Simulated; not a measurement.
## Relative stability

The two ends of one reaction step of CH7Cl3Si2, singlet (PBE0-D4/def2-TZVP).

A:

```xyz
13
angstrom
Si -1.3649 0.2781 -0.7438
Si 1.6587 -1.6921 1.6553
Cl -3.2717 0.1537 -1.4888
Cl -1.4788 0.3078 1.3074
C -0.5589 1.8241 -1.3485
H -0.6660 -0.9647 -1.1262
Cl 2.2774 -0.2864 0.2806
H 2.8028 -2.5982 1.9082
H 1.2632 -0.9942 2.8972
H 0.5224 -2.4413 1.0757
H -0.4925 1.8097 -2.4389
H 0.4476 1.9059 -0.9331
H -1.1394 2.6977 -1.0450
```

B:

```
13
angstrom
Si -1.2577 -0.0061 -0.0264
Si 0.2697 -1.4479 1.0007
Cl -2.6435 -1.1935 -0.9830
Cl -2.2223 1.0247 1.4740
C -0.5705 1.2074 -1.2432
H 2.7464 0.3246 0.7849
Cl 3.1590 0.9850 -0.2342
H 1.0483 -2.1992 -0.0187
H 1.2235 -0.6600 1.8361
H -0.4580 -2.3929 1.8839
H -0.0673 0.6804 -2.0570
H 0.1521 1.8661 -0.7571
H -1.3797 1.8113 -1.6599
```

Computed with an electronic-structure code (basis: def2-TZVPP); correlated methods freeze the cores. B3LYP uses VWN-RPA correlation.

Which structure is lower at CCSD(T), and by how much? (To be estimated.)

Computed: A, by 0.983 eV (electronic energy, against the other). By their contacts, A is a complex of CH₄Cl₂Si ([CH3][SiH]([Cl])[Cl]) + SiH₃Cl ([SiH3][Cl]) and B is a complex of CH₆Cl₂Si₂ ([CH3][Si]([SiH3])([Cl])[Cl]) + HCl.

All methods give the same order:

```tsv
method	E(B) − E(A) (eV)
SPW92	0.808
PBE-D4	0.820
BLYP-D4	0.925
r2SCAN-D4	0.980
B97M-V	0.971
PBE0-D4	0.902
B3LYP-D4	0.985
r2SCAN0-D4	1.019
BHLYP-D4	1.081
CAM-B3LYP-D4	1.034
wB97X-V	1.022
wB97M-V	1.072
B2PLYP	1.038
PBE-QIDH	1.008
RPA on PBE	0.980
HF	1.238
MP2	1.072
CCSD	1.017
CCSD(T)	0.983
```

No T1 diagnostic of these runs exceeds 0.010.

Labels in which every atom is bracketed show which atoms are joined, not bond orders.

For scale, one of the runs: CCSD(T)/def2-TZVPP, 339 basis functions, launched by `dft run in.yaml --threads 4 --pin off --events-out ev --progress --plain --max-ram 46080MiB --backend cuda --devices 0, --max-vram 37GiB`. The run took 11 s on 4 CPU threads of an AMD EPYC 7R13 and a share of one NVIDIA H100 (shared host), with 0.88 GiB of host memory at its peak.
